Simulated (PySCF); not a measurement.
Someone meant to run HF/STO-3G (PySCF) on C4H11Ge, doublet, geometry from GFN2-xTB.

PySCF was given this input:
```python
from pyscf import gto, scf

mol = gto.M(
    atom='''
C    -2.64509331   -0.82276541   -0.81047347
C    -1.42095029   -0.01714804   -0.67035448
C    -1.68742994    1.30634504    0.03801803
C    -0.36712574   -0.84309364    0.10748349
Ge    1.38766062    0.04858949    0.28047059
H    -3.42863532   -0.74836609   -0.08099224
H    -2.68584290   -1.62846416   -1.51839678
H    -0.99803285    0.18557672   -1.66427522
H    -2.44732141    1.87474809   -0.49348440
H    -2.03392437    1.12874667    1.05412618
H    -0.77504129    1.90166158    0.08030528
H    -0.75677919   -1.07860124    1.09974964
H    -0.21655203   -1.79553859   -0.40591313
H     1.42513809    1.07730803    1.36588330
H     2.46336539   -0.94465778    0.59334479
H     1.77208197    0.73269508   -0.99344755
''',
    basis='sto-3g',
    spin=1,
    verbose=5,
)

mf = scf.UHF(mol)
mf.kernel
print('E =', mf.e_tot)
```

The log (banner, timings and long lists left out):

```
                                0.62391373        0.53532814
                                0.1688554         0.44463454
[INPUT] Ge
[INPUT] 0    0    [3    /1   ]  2196.384229       0.1543289673
                                400.0741292       0.5353281423
                                108.2756726       0.4446345422
[INPUT] 0    0    [3    /1   ]  180.389038        -0.0999672292
                                41.91853304       0.3995128261
                                13.63320795       0.7001154689
[INPUT] 0    0    [3    /1   ]  14.19665619       -0.2277635023
                                4.33043264        0.2175436044
                                1.670815538       0.9166769611
[INPUT] 0    0    [3    /1   ]  0.98583256        -0.3088441215
                                0.363834215       0.0196064117
                                0.1606730254      1.131034442
[INPUT] 1    0    [3    /1   ]  180.389038        0.155916275
                                41.91853304       0.6076837186
                                13.63320795       0.3919573931
[INPUT] 1    0    [3    /1   ]  14.19665619       0.0049515112
                                4.33043264        0.5777664691
                                1.670815538       0.4846460366
[INPUT] 1    0    [3    /1   ]  0.98583256        -0.12154686
                                0.363834215       0.5715227604
                                0.1606730254      0.5498949471
[INPUT] 2    0    [3    /1   ]  14.19665619       0.2197679508
                                4.33043264        0.6555473627
                                1.670815538       0.286573259
[INPUT] C
[INPUT] 0    0    [3    /1   ]  71.616837         0.15432897
                                13.045096         0.53532814
                                3.5305122         0.44463454
[INPUT] 0    0    [3    /1   ]  2.9412494         -0.09996723
                                0.6834831         0.39951283
                                0.2222899         0.70011547
[INPUT] 1    0    [3    /1   ]  2.9412494         0.15591627
                                0.6834831         0.60768372
                                0.2222899         0.39195739

nuclear repulsion = 347.575977191733
number of shells = 31
number of NR pGTOs = 147
number of NR cGTOs = 49
basis = sto-3g
ecp = {}
E = 0
```

**Question.** Find the mistake and give the fix.

**Answer.** mf.kernel was named but not called. No SCF is run; the script ends without an error and prints an energy of 0. Mend: mf.kernel().
```diff
 mf = scf.UHF(mol)
-mf.kernel
-print('E =', mf.e_tot)
+mf.kernel()
```
The mended run converges to -2207.76006 Eh.
